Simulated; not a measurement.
Values are calculated unless marked as measured or tabulated.
Ru V, configuration [Kr] 4d4. Code: a radial shooting solver on a logarithmic mesh with Libxc functionals. Model: scalar-relativistic Kohn-Sham, PBE, spin-polarised, spherical densities, point nucleus; open shells are filled with parallel spins first (spin-orbit coupling, left out, can overturn this in heavy ions).

Unscreened Slater integrals over Kohn-Sham orbitals (cm^-1). They are taken over the spin-up orbitals.

\begin{tabular}{lr}
integral & value \\ \hline
F0(4d,4d) & 145180 \\
F2(4d,4d) & 74192 \\
F4(4d,4d) & 49070 \\
F0(4d,4p) & 159720 \\
F2(4d,4p) & 80393 \\
G1(4d,4p) & 101180 \\
G3(4d,4p) & 62314 \\
F0(4d,4s) & 164740 \\
G2(4d,4s) & 74655 \\
F0(4d,3d) & 194170 \\
F2(4d,3d) & 38075 \\
F4(4d,3d) & 16772 \\
G0(4d,3d) & 12338 \\
G2(4d,3d) & 14067 \\
G4(4d,3d) & 10638 \\
F0(4p,4p) & 180070 \\
F2(4p,4p) & 95126 \\
F0(4p,4s) & 187530 \\
G1(4p,4s) & 127740 \\
F0(4p,3d) & 232580 \\
F2(4p,3d) & 54864 \\
G1(4p,3d) & 17561 \\
G3(4p,3d) & 17042 \\
F0(4s,4s) & 196170 \\
F0(4s,3d) & 249630 \\
G2(4s,3d) & 20492 \\
F0(3d,3d) & 520340 \\
F2(3d,3d) & 257500 \\
F4(3d,3d) & 163870 \\
\end{tabular}

Derived for the open shells (J is the average intra-shell exchange parameter used in DFT+U). 4d: Racah B = F2/49 - 5 F4/441 = 957.8 cm^-1, C = 35 F4/441 = 3894 cm^-1, C/B = 4.07, F4/F2 = 0.661, J = (F2 + F4)/14 = 8804 cm^-1.

Cost: the calculation behind this took 0.19 s (wall time) on one thread (processor not recorded).
